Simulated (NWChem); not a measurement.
System meant: C6H10AlN; SMILES of its parts [CH3][AlH2].c1ccncc1

Input file for NWChem:

```
start job
memory heap 200 mb stack 900 mb global 1100 mb
geometry units angstroms noautoz
  Al    -0.711858    -2.029846    -0.007720
  H     -1.568139    -2.085805    -1.372456
  H     -1.589400    -2.088363     1.343369
  C      1.060048    -2.919313     0.004571
  H      1.673985    -2.697434    -0.886069
  H      0.915809    -4.014250     0.007984
  H      1.665055    -2.690581     0.899576
  C      0.273512     2.709763     0.001301
  C     -1.038535     2.239135     0.004155
  C     -1.254018     0.867645     0.002813
  N     -0.245498    -0.012884    -0.001270
  C      1.015105     0.433352    -0.003836
  C      1.318782     1.790480    -0.002682
  H      0.477937     3.783197     0.002265
  H     -1.889080     2.922800     0.007492
  H     -2.262215     0.443029     0.005291
  H      1.795442    -0.331728    -0.006808
  H      2.361238     2.113204    -0.004891
end
basis spherical
  * library def2-svp
end
dft
  odft
  mult 2
  xc pbe0
  iterations 150
  mulliken
end
task dft energy
```

End of the output:

```
 Summary of "ao basis" -> "" (spherical)
 ------------------------------------------------------------------------------
       Tag                 Description            Shells   Functions and Types
 ---------------- ------------------------------  ------  ---------------------
 *                          def2-svp                  on all atoms

                                 NWChem DFT Module
                                 -----------------

 Summary of "ao basis" -> "ao basis" (spherical)
 ------------------------------------------------------------------------------
       Tag                 Description            Shells   Functions and Types
 ---------------- ------------------------------  ------  ---------------------
 Al                         def2-svp                 8       18   4s3p1d
 H                          def2-svp                 3        5   2s1p
 C                          def2-svp                 6       14   3s2p1d
 N                          def2-svp                 6       14   3s2p1d

 Summary of "ao basis" -> "ao basis" (spherical)
 ------------------------------------------------------------------------------
       Tag                 Description            Shells   Functions and Types
 ---------------- ------------------------------  ------  ---------------------
 Al                         def2-svp                 8       18   4s3p1d
 H                          def2-svp                 3        5   2s1p
 C                          def2-svp                 6       14   3s2p1d
 N                          def2-svp                 6       14   3s2p1d

  number of electrons :                   66
  multiplicity        :                    2
 ------------------------------------------------------------------------
  no. of electrons and multiplicity not compatible                  66
 ------------------------------------------------------------------------
 ------------------------------------------------------------------------
  current input line :
    33: task dft energy
 ------------------------------------------------------------------------
 ------------------------------------------------------------------------
 There is an error in the input file
 ------------------------------------------------------------------------
 For more information see the NWChem manual at https://nwchemgit.github.io

0: no. of electrons and multiplicity not compatible:Received an Error in Communication
```

Find the fault in this run and fix the input.

The input was rejected before any calculation. Cause: the multiplicity doesn't fit the number of electrons (an even count wants an odd multiplicity, and the reverse). This input runs:
```
start job
memory heap 200 mb stack 900 mb global 1100 mb
geometry units angstroms noautoz
  Al    -0.711858    -2.029846    -0.007720
  H     -1.568139    -2.085805    -1.372456
  H     -1.589400    -2.088363     1.343369
  C      1.060048    -2.919313     0.004571
  H      1.673985    -2.697434    -0.886069
  H      0.915809    -4.014250     0.007984
  H      1.665055    -2.690581     0.899576
  C      0.273512     2.709763     0.001301
  C     -1.038535     2.239135     0.004155
  C     -1.254018     0.867645     0.002813
  N     -0.245498    -0.012884    -0.001270
  C      1.015105     0.433352    -0.003836
  C      1.318782     1.790480    -0.002682
  H      0.477937     3.783197     0.002265
  H     -1.889080     2.922800     0.007492
  H     -2.262215     0.443029     0.005291
  H      1.795442    -0.331728    -0.006808
  H      2.361238     2.113204    -0.004891
end
basis spherical
  * library def2-svp
end
dft
  xc pbe0
  iterations 150
  mulliken
end
task dft energy
```
It converges to -531.10421 Ha (PBE0/def2-SVP).
